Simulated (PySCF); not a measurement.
Heavy-atom effects in In(H2O)H3 (SMILES [H][In]([H])([H])<-[OH2])

Geometry (Å), atoms numbered from 1 in this order:
```xyz
7

In    0.085   -0.133   -1.091
O     0.091   -0.126    1.324
H    -0.802   -0.151    1.689
H     0.499    0.665    1.698
H     1.814   -0.094   -1.250
H    -0.802    1.365   -1.220
H    -0.793   -1.627   -1.219
```

Method: GIAO shieldings at PBE0/pcJ-1 (dyall-v2z on In), isolated molecule, finite nuclei, PBE0-D3(BJ)/def2-SVP geometry; PySCF 2.14.0.

Equivalent atoms are averaged.

Isotropic shieldings, non-relativistic:
```csv
atoms,σ (ppm)
In1,2843
O2,333.8
H3/H4,30.05
H5/H6/H7,26.40
```

Q: Give the shieldings of the two-component calculation and the changes.

A: 
```json
{"atoms": "In1", "place against the nearest atom past Zn": "itself", "scalar change": "-23", "spin change": "+811", "σ, full (ppm)": "3631"}
{"atoms": "O2", "place against the nearest atom past Zn": "bonded", "scalar change": "-0.3", "spin change": "+11.2", "σ, full (ppm)": "344.7"}
{"atoms": "H3/H4", "place against the nearest atom past Zn": "2 bonds away", "scalar change": "+0.04", "spin change": "+0.06", "σ, full (ppm)": "30.15"}
{"atoms": "H5/H6/H7", "place against the nearest atom past Zn": "bonded", "scalar change": "-0.50", "spin change": "-3.07", "σ, full (ppm)": "22.82"}
```

Scalar change: spin-free X2C less non-relativistic. Spin change: spin–orbit X2C less spin-free X2C; at a heavy nucleus it also holds the spin-dependent field terms, which shield all compounds of the element alike (a few ppm at F already). Among H and C the largest spin change is at H5/H6/H7 (bonded): deshielded by 3.07 ppm, so its chemical shift rises against a spin-free estimate.

Q: How much does spin–orbit coupling lower the total energy, and what happens to the HOMO–LUMO gap?

A: With screened-nuclear spin–orbit coupling the energy falls by 19.9 eV, nearly all of it in the cores of the heavy atoms; the gap goes from 6.80 to 6.77 eV.

Run times: 3 timed runs behind this (PBE0/pcJ-1 In:dyall-v2z NMR shielding; inputs of 7 atoms) took 14 to 53 s of wall time each, on one thread of Arm Neoverse V2. The hosts were shared with other jobs, which can slow a run.
